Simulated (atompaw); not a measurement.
## What one change does to a pseudopotential (radium (Ra), PAW (atompaw))

| Quantity | Value |
| --- | --- |
| Element | radium |
| Generator | atompaw 4.2.0.5 |
| Type | PAW |
| Functional | PBE |
| Relativity | scalar-relativistic |
| Frozen core | [Xe] 4f14 5d10 |
| Valence charge | 10 |
| Reference configuration | 6s2 6p6 6d0 7s2 7p0 |
| Partial waves | 6s (bound); 7s (bound); 6p (bound); 7p (bound, empty); 6d (bound, empty); 6d channel at 0.8 Ry |
| Local potential | ultrasoft scheme with l = 3 at -0.5 Ry, radius 2.15 bohr |
| Core correction | smooth core density matched at 2.20 bohr |
| Augmentation charge | sinc compensation charge, radius 2.55 bohr; PAW radius 3.00 bohr; waves and projectors: bloechl |

All-electron outer shells of the reference configuration (PBE, scalar-relativistic, ld1.x):

```tsv
shell	level (eV)	outermost node (bohr)	outermost maximum (bohr)
5p	-159.62	0.43	0.77
5d	-69.20	0.46	0.88
6s	-34.97	0.86	1.53
6p	-16.58	0.98	1.84
7s	-3.28	2.00	4.10
6d	-1.31	1.22	3.03
7p	-1.01	2.56	5.74
```

Change: local potential troulliermartins scheme with l = 3 at -0.5 Ry, radius 2.15 bohr.

Cutoffs: the cutoffs (Ry, on a coarse ladder) from which the occupation-weighted sum of valence levels, in a spherical-Bessel basis at the reference potential, stays within 10 and 1 mRy of its value at 400 Ry; they do not see the model core or the augmentation charge, which bear on the density cutoff.

Question: What does the change do?

Answer: The potential gets harder (35 Ry and 45 Ry → 70 Ry and 90 Ry); the bound ghosts move from s to p, s; the d channel binds one level more than in the base. A state that the projectors do not describe sees the local part alone, so a deeper or shallower local part can create or remove a ghost.

```tsv
quantity	base	changed
cutoff, loose	35 Ry	70 Ry
cutoff, tight	45 Ry	90 Ry
loose cutoff by channel (10 mRy a level)	s 30 Ry, p 25 Ry	s 55 Ry, p 35 Ry
bound ghosts	s	s, p
s: phases at 3.02 bohr within 0.05 rad from the reference energy up to (Ry; the scan ends near 5)	0.5	0.4
p: phases at 3.02 bohr within 0.05 rad from the reference energy up to (Ry; the scan ends near 5)	1.0	1.2
d: phases at 3.02 bohr within 0.05 rad from the reference energy up to (Ry; the scan ends near 5)	n/a	3.2
lowest overlap eigenvalue by channel	s 0.10, p 0.28, d 0.01	s 0.01, p 0.05, d 0.01
```

 A true bound ghost makes a file unfit for plane-wave use even where its test errors are small: the radial tests pick states by their node count and pass the ghost by. The cutoffs see the waves, projectors and local potential, not the compensation charge or the core.

Time and hardware: of two timed runs behind this, the shorter took 9.1 s of wall time and the longer 9.2 s, on one thread (processor not recorded).
